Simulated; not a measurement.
The same hydrolysis along the group Mg, Zn, Cd.

Calculated with an electronic-structure code (gas phase, PBE0-D4/def2-TZVP geometries, no zero-point term in ΔE). CCSD(T)/CBS adds triple-zeta CCSD(T) − MP2 to the extrapolated MP2 energy (def2 sets, frozen cores). This one scheme is used for every species. DFT in def2-TZVPP. Elements past krypton have def2 core potentials. For Cd, Mg outer-core shells are correlated without core-valence functions, which leaves a few kJ/mol of doubt a bond. Scalar relativity is left out up to krypton. Each species was taken in one conformer, which may not be the lowest.

| reaction | RPA@PBE/def2-TZVPP (kJ/mol) | MP2/CBS(def2) (kJ/mol) | B97M-V (kJ/mol) | LDA (SPW92) (kJ/mol) | CCSD(T)/CBS(def2) (kJ/mol) |
| --- | --- | --- | --- | --- | --- |
| `[NH2][Mg][SH]` + H₂O → `[OH][Mg][SH]` + NH₃ | -57 | -63 | -64 | -57 | -61 |
| `[NH2][Zn][SH]` + H₂O → `[OH][Zn][SH]` + NH₃ | -23 | -21 | -29 | -17 | -23 |
| `[NH2][Cd][SH]` + H₂O → `[OH][Cd][SH]` + NH₃ | -15 | -12 | -24 | -11 | -15 |

Largest T1 diagnostic: 0.016, for `[OH][Zn][SH]`.

Wall-clock times of runs on species here: PBE0-D4/def2-TZVP vibrational analysis (8 runs), 0.8 to 43 s each. They ran on 2 to 4 threads of various AMD EPYC, Arm Neoverse and Intel Xeon processors (where recorded). Some shared hosts; development build.
